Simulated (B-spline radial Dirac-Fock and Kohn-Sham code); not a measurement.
## U⁺: photoemission with 830 eV photons

System: the U⁺ ion, configuration [Rn] 5f3 7s2.

Input of the calculation (task.json; shells as n, l, electrons):

```json
{"items": [{
  "Z": 92,
  "q": 1,
  "cfg": [[1, 0, 2], [2, 0, 2], [2, 1, 6], [3, 0, 2], [3, 1, 6], [3, 2, 10], [4, 0, 2], [4, 1, 6], [4, 2, 10], [4, 3, 14], [5, 0, 2], [5, 1, 6], [5, 2, 10], [5, 3, 3], [6, 0, 2], [6, 1, 6], [7, 0, 2]],
  "A": 238,
  "rrms": 5.8571,
  "do": ["binding", "quiet", "photo"],
  "hv": [29.0, 106.0, 117.0, 218.0, 317.0, 603.0, 830.0, 1180.0, 1840.0, 2250.0, 2540.0, 4130.0, 4260.0, 4700.0, 5630.0, 7800.0, 10600.0, 15700.0, 17100.0, 22000.0, 41300.0, 46400.0, 50200.0, 79900.0]
}]}
```

Launch: `python xray_run.py task.json out`

Model: a relativistic central-field model (Hartree-Slater potential of the initial state, Latter tail, multipole expansion of the photon field, Dirac-Fock thresholds). Program: a B-spline atomic structure program. The asymmetry parameter β is from the dipole term alone. Kinetic energies are from the vacuum level. Open shells are spread statistically over j, without multiplet splitting.

```
subshell  electrons  binding (eV)  kinetic (eV)  σ (kb)      β
   4d3/2          4         799.5         30.51     216   0.26
   4d5/2          6         757.0         73.01     376  -0.33
   4f5/2          6         405.3         424.7    1120   0.52
   4f7/2          8         394.6         435.4    1470   0.56
      5s          2         341.7         488.3    22.5   1.44
   5p1/2          2         275.0         555.0    16.4   0.67
   5p3/2          4         221.1         608.9    71.1   0.87
   5d3/2          4         120.4         709.6    66.0   0.54
   5d5/2          6         112.3         717.7     103   0.91
   5f5/2       1.29         14.50         815.5    17.2   0.85
   5f7/2       1.71         13.75         816.3    22.0   0.89
      6s          2         63.52         766.5    5.46   1.55
   6p1/2          2         41.92         788.1    3.57   0.96
   6p3/2          4         32.58         797.4    12.6   1.03
      7s          2         11.20         818.8   0.750   1.56
```

Branching ratios of the spin-orbit partners (statistical value in brackets): 4d 1.75 (1.50), 4f 1.31 (1.33), 5p 4.32 (2.00), 5d 1.57 (1.50), 5f 1.28 (1.33), 6p 3.54 (2.00).

Run: 7.3 s of CPU time on 1 thread of Neoverse-V1 (shared host), peak memory 0.53 GiB.
